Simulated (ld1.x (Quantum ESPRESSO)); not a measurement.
What one change does to a pseudopotential (Cm, TM)

```
Element                 : Cm (Z = 96)
Generator               : ld1.x (Quantum ESPRESSO) 7.5
Type                    : norm-conserving Troullier–Martins (Kleinman–Bylander form)
Functional              : PBE
Relativity              : fully relativistic
Frozen core             : [Rn]
Valence charge          : 10
Reference configuration : 5f7 6d1 7s0 7p0 (charge +2)
Partial waves           : 7s (bound, empty): rc 2.90 bohr; 7p (bound, empty): rc 4.20 bohr; 6d (bound): rc 3.80 bohr; 5f (bound): rc 1.25 bohr
Local potential         : all-electron potential smoothed inside 2.00 bohr (lloc = -1)
Core correction         : none
```

Open shells are filled in proportion to 2j + 1 (rel_dist='average').

All-electron outer shells of the reference configuration (PBE, scalar-relativistic, ld1.x):

| shell | level (eV) | outermost node (bohr) | outermost maximum (bohr) |
| --- | --- | --- | --- |
| 6s | -69.97 | 0.72 | 1.23 |
| 6p | -39.80 | 0.82 | 1.49 |
| 5f | -20.66 | 0.40 | 0.91 |
| 7s | -15.89 | 1.59 | 3.00 |
| 6d | -14.52 | 0.98 | 2.11 |
| 7p | -10.52 | 2.00 | 3.90 |

Change: local potential all-electron potential smoothed inside 3.50 bohr (lloc = -1).

Cutoffs: the cutoffs (Ry, on a coarse ladder) from which the occupation-weighted sum of valence levels, in a spherical-Bessel basis at the reference potential, stays within 10 and 1 mRy of its value at 400 Ry; they do not see the model core or the augmentation charge, which bear on the density cutoff. Errors are all-electron minus pseudo energies relative to the spin-unpolarised reference configuration.

Q: Predict the effect on cutoff, ghosts and configuration errors.

A: The potential gets neither clearly harder nor softer (160 Ry and 180 Ry → 160 Ry and 180 Ry); the bound ghost in p, s disappears; the number of tests with a reliable result goes from 7 to 5; of the 5 tests that both files solve, the error grows in 2 and shrinks in 0 by more than 15 % and 0.3 meV (median size 356.6 → 372.4 meV); the range in which the d3/2 phases agree narrows (upper end 2.3 → -0.4); the range in which the d5/2 phases agree narrows (upper end 2.2 → -0.3). In the separable form a ghost depends on how the local part lies against the semilocal potential of the channel, so the choice of the local part can create or remove one.

| quantity | base | changed |
| --- | --- | --- |
| cutoff, loose | 160 Ry | 160 Ry |
| cutoff, tight | 180 Ry | 180 Ry |
| bound ghosts | s, p3/2, p1/2 | none |
| tests with a reliable result | 7 of 7 | 5 of 7 |
| error for 5f7 6d1 7s2 7p0, meV [ΔE -19.99 eV] | +403 | +372 |
| error for 5f7 6d1 7s1 7p0, meV [ΔE -12.84 eV] | +149 | +140 |
| error for 5f8 6d1 7s0 7p0, meV [ΔE -14.17 eV] | -402 | -939 |
| error for 5f7 6d1.5 7s1.5 7p0, meV [ΔE -18.72 eV] | +357 | +317 |
| error for 5f8 6d0 7s1 7p0, meV [ΔE -16.73 eV] | -234 | -658 |
| s: phases at 4.56 bohr within 0.05 rad from the reference energy up to (Ry; the scan ends near 5) | -0.3 | 0.2 |
| p1/2: phases at 4.56 bohr within 0.05 rad from the reference energy up to (Ry; the scan ends near 5) | 0.3 | 0.1 |
| p3/2: phases at 4.56 bohr within 0.05 rad from the reference energy up to (Ry; the scan ends near 5) | n/a | n/a |
| d3/2: phases at 4.56 bohr within 0.05 rad from the reference energy up to (Ry; the scan ends near 5) | 2.3 | -0.4 |
| d5/2: phases at 4.56 bohr within 0.05 rad from the reference energy up to (Ry; the scan ends near 5) | 2.2 | -0.3 |
| f5/2: phases at 4.56 bohr within 0.05 rad from the reference energy up to (Ry; the scan ends near 5) | 1.4 | -0.6 |
| f7/2: phases at 4.56 bohr within 0.05 rad from the reference energy up to (Ry; the scan ends near 5) | 1.4 | -0.6 |

 A true bound ghost makes a file unfit for plane-wave use even where its test errors are small: the radial tests pick states by their node count and pass the ghost by.

Run times: of two timed runs behind this, the shorter took 3.9 s of wall time and the longer 5.2 s, on one thread (processor not recorded).
